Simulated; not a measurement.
Values are calculated unless marked as measured or tabulated.
All-electron atom: Am in [Rn] 5f7 7s2 (the NIST ground configuration).

Code: a radial shooting solver on a logarithmic mesh with Libxc functionals. Model: Dirac Kohn-Sham, exchange-only LDA, spin-unpolarised, spherical densities, point nucleus; open shells fill j = l - 1/2 first.

Energy parts (eV):
part                   energy
total              -829832.08
kinetic            1037951.01
electron-nucleus  -2162864.26
Hartree             308226.84
exchange            -13145.67

Orbitals (lengths in bohr, moments of r in powers of bohr):
| orbital | occ. | eigenvalue (eV) | <r^2> | <r> | <1/r> |
|---|---|---|---|---|---|
| 1s1/2 | 2 | -125241.4 | 0.0002384 | 0.01300 | 130.6 |
| 2s1/2 | 2 | -23675.41 | 0.003496 | 0.05374 | 33.22 |
| 2p1/2 | 2 | -22850.37 | 0.002392 | 0.04333 | 33.08 |
| 2p3/2 | 4 | -18356.10 | 0.003554 | 0.05399 | 23.65 |
| 3s1/2 | 2 | -6034.276 | 0.02265 | 0.1402 | 12.03 |
| 3p1/2 | 2 | -5659.856 | 0.02029 | 0.1314 | 11.91 |
| 3p3/2 | 4 | -4615.598 | 0.02637 | 0.1506 | 9.412 |
| 3d3/2 | 4 | -4031.055 | 0.01970 | 0.1296 | 9.319 |
| 3d5/2 | 6 | -3823.143 | 0.02131 | 0.1351 | 8.832 |
| 4s1/2 | 2 | -1562.609 | 0.1044 | 0.3038 | 5.159 |
| 4p1/2 | 2 | -1392.627 | 0.1037 | 0.3016 | 5.043 |
| 4p3/2 | 4 | -1115.714 | 0.1306 | 0.3391 | 4.180 |
| 4d3/2 | 4 | -847.6404 | 0.1288 | 0.3344 | 4.005 |
| 4d5/2 | 6 | -797.3082 | 0.1372 | 0.3454 | 3.834 |
| 4f5/2 | 6 | -444.0789 | 0.1283 | 0.3315 | 3.580 |
| 4f7/2 | 8 | -430.6005 | 0.1323 | 0.3368 | 3.516 |
| 5s1/2 | 2 | -349.6001 | 0.4387 | 0.6262 | 2.315 |
| 5p1/2 | 2 | -281.9349 | 0.4734 | 0.6490 | 2.201 |
| 5p3/2 | 4 | -213.4424 | 0.5977 | 0.7295 | 1.875 |
| 5d3/2 | 4 | -114.9124 | 0.7452 | 0.8097 | 1.653 |
| 5d5/2 | 6 | -104.7494 | 0.7985 | 0.8381 | 1.586 |
| 5f5/2 | 6 | -1.7115 | 2.443 | 1.367 | 1.013 |
| 5f7/2 | 1 | -0.5853 | 2.868 | 1.452 | 0.9707 |
| 6s1/2 | 2 | -49.3382 | 2.162 | 1.390 | 0.9637 |
| 6p1/2 | 2 | -29.8164 | 2.750 | 1.561 | 0.8479 |
| 6p3/2 | 4 | -19.2380 | 3.816 | 1.836 | 0.7040 |
| 7s1/2 | 2 | -3.2274 | 19.65 | 4.148 | 0.3027 |

The highest occupied level is 5f7/2 at -0.585 eV. For comparison, the ionisation energy in NIST's Atomic Spectra Database is 5.974 eV (measured). In exact Kohn-Sham theory the highest level is minus the ionisation energy, but local and semilocal functionals leave it too shallow, through self-interaction and a potential that decays too fast; potentials with the right tail come closer. The density falls to 0.001 e/bohr^3 at r = 5.22 bohr. Summed over all electrons, <r^2> = 98.43 bohr^2, which gives a Langevin (diamagnetic) susceptibility term of -78 x 10^-6 cm^3/mol.

Beside tabulated values, note that spin-unpolarised runs miss the spin-polarisation part of the exchange energy of open shells.

Cost: the run behind this needed 0.31 s on one thread (processor not recorded).
